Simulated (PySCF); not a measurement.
PySCF job for C4H11NSi, SMILES C/C(=N\CC)[SiH3], M06-2X/def2-TZVP. Coordinates come from a r2SCAN-D4/def2-SVP optimisation. The structure was generated by enumeration; whether it is a known compound was not checked. The values are those of a single conformer.

```python
import numpy as np
from pyscf import gto, scf, dft, lo
from pyscf.data import radii
from pyscf.prop.polarizability import rks as pol

mol = gto.M(
    atom='''
    C    -3.05665685   -0.05938120   -0.22810330
    C    -1.72715072    0.66761836   -0.11888766
    N    -0.62327741   -0.27752631   -0.05596584
    C     0.57742187    0.16452902    0.04683928
    C     0.94834796    1.63051385    0.10965304
    Si    1.94969073   -1.14558267    0.12148764
    H    -3.89722978    0.65016702   -0.27631639
    H    -3.07713325   -0.68835730   -1.13119972
    H    -3.20523411   -0.71969344    0.63996828
    H    -1.59135185    1.35269268   -0.98117004
    H    -1.71945728    1.32292106    0.77657127
    H     0.46225166    2.11919155    0.97246840
    H     2.03386372    1.78588058    0.19548947
    H     0.59556175    2.16109652   -0.79230406
    H     1.37591311   -2.51591536    0.04685420
    H     2.72820918   -0.98056710    1.39093366
    H     2.91010504   -0.92625457   -1.00736949
    ''',
    basis='def2-TZVP',
    charge=0,
    spin=0,
    max_memory=1600,
    verbose=4,
)
mf = dft.RKS(mol, xc='m06-2x').density_fit(auxbasis='def2-universal-jkfit')
mf.grids.level = 4
mf.conv_tol = 1e-10
mf.max_cycle = 100
mf.kernel()
mf.analyze()

# [left out here: the lines that compute and print the populations, bond orders and multipoles]
```

Output:

```
[...]
MO #257 energy= 22.8524323280297   occ= 0
MO #258 energy= 32.5680036813755   occ= 0
 ** Mulliken pop on meta-lowdin orthogonal AOs  **
 ** Mulliken pop  **
pop of  0 C 1s            1.99995
pop of  0 C 2s            1.02764
pop of  0 C 3s            0.00213
pop of  0 C 4s            0.00137
pop of  0 C 5s            0.00006
pop of  0 C 2px           1.04211
pop of  0 C 2py           1.10210
pop of  0 C 2pz           1.13238
pop of  0 C 3px           0.00386
pop of  0 C 3py           0.00269
pop of  0 C 3pz           0.00183
pop of  0 C 4px           0.00055
pop of  0 C 4py           0.00029
pop of  0 C 4pz           0.00023
pop of  0 C 3dxy          0.00163
pop of  0 C 3dyz          0.00127
pop of  0 C 3dz^2         0.00114
pop of  0 C 3dxz          0.00005
pop of  0 C 3dx2-y2       0.00034
pop of  0 C 4dxy          0.00025
pop of  0 C 4dyz          0.00027
pop of  0 C 4dz^2         0.00013
pop of  0 C 4dxz          0.00009
pop of  0 C 4dx2-y2       0.00019
pop of  0 C 4f-3          0.00057
pop of  0 C 4f-2          0.00006
pop of  0 C 4f-1          0.00108
pop of  0 C 4f+0          0.00001
pop of  0 C 4f+1          0.00004
pop of  0 C 4f+2          0.00007
pop of  0 C 4f+3          0.00010
pop of  1 C 1s            1.99995
pop of  1 C 2s            0.99965
pop of  1 C 3s            0.00302
pop of  1 C 4s            0.00114
pop of  1 C 5s            0.00010
pop of  1 C 2px           0.95329
pop of  1 C 2py           0.99980
pop of  1 C 2pz           1.11431
pop of  1 C 3px           0.00292
pop of  1 C 3py           0.00323
pop of  1 C 3pz           0.00220
pop of  1 C 4px           0.00059
pop of  1 C 4py           0.00050
pop of  1 C 4pz           0.00026
pop of  1 C 3dxy          0.00157
pop of  1 C 3dyz          0.00147
pop of  1 C 3dz^2         0.00104
pop of  1 C 3dxz          0.00115
pop of  1 C 3dx2-y2       0.00178
pop of  1 C 4dxy          0.00023
pop of  1 C 4dyz          0.00020
pop of  1 C 4dz^2         0.00014
pop of  1 C 4dxz          0.00010
pop of  1 C 4dx2-y2       0.00030
pop of  1 C 4f-3          0.00043
pop of  1 C 4f-2          0.00003
pop of  1 C 4f-1          0.00094
pop of  1 C 4f+0          0.00005
pop of  1 C 4f+1          0.00008
pop of  1 C 4f+2          0.00006
pop of  1 C 4f+3          0.00013
pop of  2 N 1s            1.99996
pop of  2 N 2s            1.41595
pop of  2 N 3s            0.01056
pop of  2 N 4s            0.00027
pop of  2 N 5s            0.00007
pop of  2 N 2px           1.13439
pop of  2 N 2py           1.56675
pop of  2 N 2pz           1.10533
pop of  2 N 3px           0.00347
pop of  2 N 3py           0.01113
pop of  2 N 3pz           0.00449
pop of  2 N 4px           0.00033
pop of  2 N 4py           0.00042
pop of  2 N 4pz           0.00028
pop of  2 N 3dxy          0.00303
pop of  2 N 3dyz          0.00163
pop of  2 N 3dz^2         0.00286
pop of  2 N 3dxz          0.00105
pop of  2 N 3dx2-y2       0.00157
pop of  2 N 4dxy          0.00019
pop of  2 N 4dyz          0.00002
pop of  2 N 4dz^2         0.00020
pop of  2 N 4dxz          0.00008
pop of  2 N 4dx2-y2       0.00007
pop of  2 N 4f-3          0.00051
pop of  2 N 4f-2          0.00002
pop of  2 N 4f-1          0.00011
pop of  2 N 4f+0          0.00007
pop of  2 N 4f+1          0.00022
pop of  2 N 4f+2          0.00007
pop of  2 N 4f+3          0.00027
pop of  3 C 1s            1.99995
pop of  3 C 2s            1.03678
pop of  3 C 3s            0.00350
pop of  3 C 4s            0.00246
pop of  3 C 5s            0.00033
pop of  3 C 2px           1.04240
pop of  3 C 2py           1.05027
pop of  3 C 2pz           0.90164
pop of  3 C 3px           0.00507
pop of  3 C 3py           0.00357
pop of  3 C 3pz           0.00365
pop of  3 C 4px           0.00115
pop of  3 C 4py           0.00122
pop of  3 C 4pz           0.00024
pop of  3 C 3dxy          0.00338
pop of  3 C 3dyz          0.00078
pop of  3 C 3dz^2         0.00181
pop of  3 C 3dxz          0.00181
pop of  3 C 3dx2-y2       0.00167
pop of  3 C 4dxy          0.00058
pop of  3 C 4dyz          0.00018
pop of  3 C 4dz^2         0.00020
pop of  3 C 4dxz          0.00005
pop of  3 C 4dx2-y2       0.00040
pop of  3 C 4f-3          0.00059
pop of  3 C 4f-2          0.00004
pop of  3 C 4f-1          0.00042
pop of  3 C 4f+0          0.00028
pop of  3 C 4f+1          0.00060
pop of  3 C 4f+2          0.00004
pop of  3 C 4f+3          0.00039
pop of  4 C 1s            1.99995
pop of  4 C 2s            1.03026
pop of  4 C 3s            0.00186
pop of  4 C 4s            0.00089
pop of  4 C 5s            0.00003
pop of  4 C 2px           1.12653
pop of  4 C 2py           1.05714
pop of  4 C 2pz           1.13099
pop of  4 C 3px           0.00171
pop of  4 C 3py           0.00303
pop of  4 C 3pz           0.00133
pop of  4 C 4px           0.00030
pop of  4 C 4py           0.00053
pop of  4 C 4pz           0.00011
pop of  4 C 3dxy          0.00048
pop of  4 C 3dyz          0.00049
pop of  4 C 3dz^2         0.00104
pop of  4 C 3dxz          0.00089
pop of  4 C 3dx2-y2       0.00130
pop of  4 C 4dxy          0.00028
pop of  4 C 4dyz          0.00022
pop of  4 C 4dz^2         0.00017
pop of  4 C 4dxz          0.00012
pop of  4 C 4dx2-y2       0.00024
pop of  4 C 4f-3          0.00024
pop of  4 C 4f-2          0.00002
pop of  4 C 4f-1          0.00055
pop of  4 C 4f+0          0.00003
pop of  4 C 4f+1          0.00049
pop of  4 C 4f+2          0.00007
pop of  4 C 4f+3          0.00040
pop of  5 Si 1s           1.99999
pop of  5 Si 2s           1.99968
pop of  5 Si 3s           1.06834
pop of  5 Si 4s           0.00396
pop of  5 Si 5s           0.00022
pop of  5 Si 2px          1.99993
pop of  5 Si 2py          1.99993
pop of  5 Si 2pz          1.99994
pop of  5 Si 3px          0.75245
pop of  5 Si 3py          0.78281
pop of  5 Si 3pz          0.83024
pop of  5 Si 4px          0.01154
pop of  5 Si 4py          0.00805
pop of  5 Si 4pz          0.00915
pop of  5 Si 5px          0.00062
pop of  5 Si 5py          0.00069
pop of  5 Si 5pz          0.00031
pop of  5 Si 6px          0.00003
pop of  5 Si 6py          0.00003
pop of  5 Si 6pz          0.00002
pop of  5 Si 3dxy         0.00813
pop of  5 Si 3dyz         0.00187
pop of  5 Si 3dz^2        0.00589
pop of  5 Si 3dxz         0.01042
pop of  5 Si 3dx2-y2      0.00416
pop of  5 Si 4dxy         0.00118
pop of  5 Si 4dyz         0.00009
pop of  5 Si 4dz^2        0.00156
pop of  5 Si 4dxz         0.00199
pop of  5 Si 4dx2-y2      0.00215
pop of  5 Si 4f-3         0.00034
pop of  5 Si 4f-2         0.00008
pop of  5 Si 4f-1         0.00014
pop of  5 Si 4f+0         0.00009
pop of  5 Si 4f+1         0.00091
pop of  5 Si 4f+2         0.00033
pop of  5 Si 4f+3         0.00068
pop of  6 H 1s            0.88770
pop of  6 H 2s            0.00359
pop of  6 H 3s            0.00218
pop of  6 H 2px           0.00052
pop of  6 H 2py           0.00026
pop of  6 H 2pz           0.00002
pop of  7 H 1s            0.87968
pop of  7 H 2s            0.00433
pop of  7 H 3s            0.00234
pop of  7 H 2px           0.00002
pop of  7 H 2py           0.00028
pop of  7 H 2pz           0.00042
pop of  8 H 1s            0.87975
pop of  8 H 2s            0.00433
pop of  8 H 3s            0.00234
pop of  8 H 2px           0.00003
pop of  8 H 2py           0.00031
pop of  8 H 2pz           0.00039
pop of  9 H 1s            0.89547
pop of  9 H 2s            0.00389
pop of  9 H 3s            0.00232
pop of  9 H 2px           0.00016
pop of  9 H 2py           0.00034
pop of  9 H 2pz           0.00053
pop of  10 H 1s           0.89591
pop of  10 H 2s           0.00388
pop of  10 H 3s           0.00232
pop of  10 H 2px          0.00015
pop of  10 H 2py          0.00032
pop of  10 H 2pz          0.00056
pop of  11 H 1s           0.86639
pop of  11 H 2s           0.00355
pop of  11 H 3s           0.00235
pop of  11 H 2px          0.00013
pop of  11 H 2py          0.00024
pop of  11 H 2pz          0.00041
pop of  12 H 1s           0.87689
pop of  12 H 2s           0.00384
pop of  12 H 3s           0.00229
pop of  12 H 2px          0.00066
pop of  12 H 2py          0.00009
pop of  12 H 2pz          0.00003
pop of  13 H 1s           0.86644
pop of  13 H 2s           0.00355
pop of  13 H 3s           0.00235
pop of  13 H 2px          0.00008
pop of  13 H 2py          0.00026
pop of  13 H 2pz          0.00044
pop of  14 H 1s           1.07090
pop of  14 H 2s           0.00402
pop of  14 H 3s           0.00043
pop of  14 H 2px          0.00082
pop of  14 H 2py          0.00341
pop of  14 H 2pz          0.00007
pop of  15 H 1s           1.09241
pop of  15 H 2s           0.00285
pop of  15 H 3s           0.00074
pop of  15 H 2px          0.00108
pop of  15 H 2py          0.00011
pop of  15 H 2pz          0.00301
pop of  16 H 1s           1.09239
pop of  16 H 2s           0.00285
pop of  16 H 3s           0.00074
pop of  16 H 2px          0.00165
pop of  16 H 2py          0.00014
pop of  16 H 2pz          0.00240
 [note: PySCF takes these on meta-Lowdin orbitals]
 ** Mulliken atomic charges  **
charge of    0C =     -0.32448
charge of    1C =     -0.09068
charge of    2N =     -0.26538
charge of    3C =     -0.06545
charge of    4C =     -0.36168
charge of    5Si =      0.49206
charge of    6H =      0.10573
charge of    7H =      0.11291
charge of    8H =      0.11285
charge of    9H =      0.09729
charge of   10H =      0.09685
charge of   11H =      0.12692
charge of   12H =      0.11619
charge of   13H =      0.12688
charge of   14H =     -0.07964
charge of   15H =     -0.10019
charge of   16H =     -0.10017
Dipole moment(X, Y, Z, Debye):  0.13748,  1.99316,  0.05668
Mulliken charges [-0.3986 -0.1749 -0.1797 -0.0514 -0.497   0.2095  0.1287  0.1382  0.1381
  0.1356  0.1345  0.1671  0.1505  0.1667 -0.0128 -0.0272 -0.0272] spin [0. 0. 0. 0. 0. 0. 0. 0. 0. 0. 0. 0. 0. 0. 0. 0. 0.]
lowdin charges [-0.3215 -0.3339  0.1032 -0.3881 -0.3029  0.3067  0.1196  0.1236  0.1236
  0.1324  0.1321  0.1368  0.1295  0.1368 -0.0276 -0.0352 -0.0352] spin [0. 0. 0. 0. 0. 0. 0. 0. 0. 0. 0. 0. 0. 0. 0. 0. 0.]
meta_lowdin charges [-0.3245 -0.0907 -0.2654 -0.0655 -0.3617  0.4921  0.1057  0.1129  0.1128
  0.0973  0.0969  0.1269  0.1162  0.1269 -0.0796 -0.1002 -0.1002] spin [0. 0. 0. 0. 0. 0. 0. 0. 0. 0. 0. 0. 0. 0. 0. 0. 0.]
IAO charges [-0.4071 -0.1388 -0.2917 -0.098  -0.4495  0.6383  0.134   0.1427  0.1427
  0.1239  0.1234  0.1549  0.1452  0.1549 -0.1091 -0.1329 -0.1329] spin [0. 0. 0. 0. 0. 0. 0. 0. 0. 0. 0. 0. 0. 0. 0. 0. 0.]
bond order C1-C2: Mayer 0.984, Wiberg (Lowdin) 1.313
bond order C1-N3: Mayer -0.040, Wiberg (Lowdin) 0.141
bond order C2-N3: Mayer 0.914, Wiberg (Lowdin) 1.308
bond order C2-C4: Mayer 0.015, Wiberg (Lowdin) 0.266
bond order N3-C4: Mayer 1.928, Wiberg (Lowdin) 2.206
bond order N3-C5: Mayer -0.007, Wiberg (Lowdin) 0.180
bond order C4-C5: Mayer 0.902, Wiberg (Lowdin) 1.270
bond order N3-Si6: Mayer 0.042, Wiberg (Lowdin) 0.232
bond order C4-Si6: Mayer 0.941, Wiberg (Lowdin) 1.058
bond order C5-Si6: Mayer -0.011, Wiberg (Lowdin) 0.140
bond order C1-H7: Mayer 0.975, Wiberg (Lowdin) 0.907
bond order C1-H8: Mayer 0.974, Wiberg (Lowdin) 0.905
bond order C1-H9: Mayer 0.974, Wiberg (Lowdin) 0.905
bond order C2-H10: Mayer 0.950, Wiberg (Lowdin) 0.849
bond order C2-H11: Mayer 0.950, Wiberg (Lowdin) 0.849
bond order C5-H12: Mayer 0.957, Wiberg (Lowdin) 0.884
bond order C5-H13: Mayer 0.967, Wiberg (Lowdin) 0.893
bond order C5-H14: Mayer 0.957, Wiberg (Lowdin) 0.884
bond order Si6-H15: Mayer 0.972, Wiberg (Lowdin) 0.954
bond order Si6-H16: Mayer 0.954, Wiberg (Lowdin) 0.949
bond order Si6-H17: Mayer 0.954, Wiberg (Lowdin) 0.949
dipole / D [0.1375 1.9932 0.0567] traceless quadrupole (Buckingham) / D A [[ 0.3146 -1.1525  0.0389]
 [-1.1525  0.1141 -0.0808]
 [ 0.0389 -0.0808 -0.4287]]
ESP charges [-0.6267  0.575  -0.7081  0.7029 -0.8981 -0.0235  0.1251  0.1662  0.1668
 -0.0399 -0.0432  0.2183  0.2312  0.2157 -0.0038 -0.0295 -0.0285]
Isotropic polarizability 85.2526344972
Polarizability anisotropy 34.1268702969
 [note: both in bohr^3; PySCF takes this anisotropy from the diagonal elements only, leaving out xy = -3.78 and xz = 2.90, so it lies below the rotationally invariant value]
```

The run converged.
